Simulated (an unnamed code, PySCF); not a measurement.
This unnamed-code input computes a r2SCAN/def2-TZVPD energy:

Unnamed-code input:
```yaml
crystal:
  periodic: [false, false, false]
  atoms:
    - {symbol: Si, position_ang: [0.01458948, -0.10204905, 0.17795141]}
    - {symbol: C, position_ang: [1.68152303, 0.29302716, -0.71270673]}
    - {symbol: C, position_ang: [-0.96097203, -0.99010557, -1.23189254]}
    - {symbol: C, position_ang: [-0.83827144, 1.60006066, 0.31210008]}
    - {symbol: N, position_ang: [0.06375699, -0.80761167, 1.67145448]}
    - {symbol: H, position_ang: [1.54422533, 0.81970775, -1.66565652]}
    - {symbol: H, position_ang: [2.23265216, -0.63124417, -0.91982927]}
    - {symbol: H, position_ang: [2.31409386, 0.91210387, -0.06874108]}
    - {symbol: H, position_ang: [-0.99031897, -0.41100666, -2.16363264]}
    - {symbol: H, position_ang: [-1.99148056, -1.17858063, -0.91468140]}
    - {symbol: H, position_ang: [-0.50656460, -1.96134266, -1.45801853]}
    - {symbol: H, position_ang: [-1.85398943, 1.48327587, 0.70113614]}
    - {symbol: H, position_ang: [-0.89770346, 2.11336894, -0.65401616]}
    - {symbol: H, position_ang: [-0.29090086, 2.24227449, 1.00824490]}
    - {symbol: H, position_ang: [0.49575748, -1.72448189, 1.73868866]}
basis:
  gaussian:
    orbitals: def2-TZVPD
hamiltonian:
  xc: {name: r2SCAN}
total_charge: -1
output: {forces: true}
```

Question: Write an input for the same energy in PySCF and say what it gives.

Answer: 
```python
from pyscf import gto, scf, dft

mol = gto.M(
    atom='''
    Si    0.01458948   -0.10204905    0.17795141
    C     1.68152303    0.29302716   -0.71270673
    C    -0.96097203   -0.99010557   -1.23189254
    C    -0.83827144    1.60006066    0.31210008
    N     0.06375699   -0.80761167    1.67145448
    H     1.54422533    0.81970775   -1.66565652
    H     2.23265216   -0.63124417   -0.91982927
    H     2.31409386    0.91210387   -0.06874108
    H    -0.99031897   -0.41100666   -2.16363264
    H    -1.99148056   -1.17858063   -0.91468140
    H    -0.50656460   -1.96134266   -1.45801853
    H    -1.85398943    1.48327587    0.70113614
    H    -0.89770346    2.11336894   -0.65401616
    H    -0.29090086    2.24227449    1.00824490
    H     0.49575748   -1.72448189    1.73868866
    ''',
    basis='def2-tzvpd',
    charge=-1,
    spin=0,
    verbose=4,
)

mf = dft.RKS(mol, xc='r2scan').density_fit(auxbasis='def2-universal-jkfit')
mf.grids.level = 4
mf.conv_tol = 1e-9
mf.max_cycle = 100
mf.max_memory = 1500
mf.kernel()
if not mf.converged:
    mf = mf.newton()
    mf.kernel(mf.make_rdm1())
mf.analyze()
```
It gives -464.57991 Eh, and the unnamed code -464.57978 Eh, a difference of 0.13 mEh, from the treatment of integrals and grids.

It need not be the lowest isomer of its formula. Whether it binds its extra electron was not tested at this geometry.
